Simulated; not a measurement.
Program: an electronic-structure code.

Input:

```yaml
crystal:
  periodic: [false, false, false]
  atoms:
    - { symbol: "N", position_ang: [1.434879, 0.983913, -0.205472] }
    - { symbol: Al, position_ang: [0.888548, -0.623809, 0.302964] }
    - { symbol: F, position_ang: [1.973189, -1.720492, 0.976801] }
    - { symbol: P, position_ang: [-1.341111, -1.215266, -0.140348] }
    - { symbol: O, position_ang: [-1.810033, 0.416205, -0.436672] }
    - { symbol: H, position_ang: [0.76762, 1.672123, -0.562381] }
    - { symbol: H, position_ang: [2.368229, 1.389605, -0.117211] }
    - { symbol: H, position_ang: [-1.673146, -1.326368, 1.2704] }
    - { symbol: H, position_ang: [-2.519674, 0.377789, -1.105181] }
basis:
  gaussian: { orbitals: def2-SVP }
hamiltonian:
  xc: pbe
  dispersion: d4
neb:
  order_check: false
  images: 8
  f_tol: 0.03
  max_iterations: 8
  climbing: false
  final_atoms:
    - { symbol: "N", position_ang: [1.38645815, 0.95730397, -0.04692072] }
    - { symbol: Al, position_ang: [1.06552486, -0.78626173, 0.1889615] }
    - { symbol: F, position_ang: [2.42436874, -1.75877868, 0.44566489] }
    - { symbol: P, position_ang: [-1.00612475, -1.74318935, 0.17050426] }
    - { symbol: O, position_ang: [-1.86655169, 0.09977916, -0.1546705] }
    - { symbol: H, position_ang: [0.67744945, 1.66888482, -0.22852574] }
    - { symbol: H, position_ang: [2.31647688, 1.3805427, -0.02844358] }
    - { symbol: H, position_ang: [-2.4965392, 0.18283466, 0.59035886] }
  initial_path: idpp
```

Run as:

```bash
$ dft run input.yaml --threads 2 --pin off --max-ram 3072MiB --backend cpu --events-out ev --progress --plain --runs-dir out
```

Question: What happens when this is run?

Answer: The program refused the input.

```
Error: invalid value for `neb.final_atoms`: lists 8 atoms but crystal.atoms has 9 — the final endpoint must contain the same atoms in the same order
```

Time and hardware: the PBE-D4/def2-SVP path search behind this (9 atoms in its input) lasted 0.04 s of wall time on 2 threads of Intel Xeon Platinum 8488C (Sapphire Rapids). The host was shared, so the time is rough. The program was a development build.
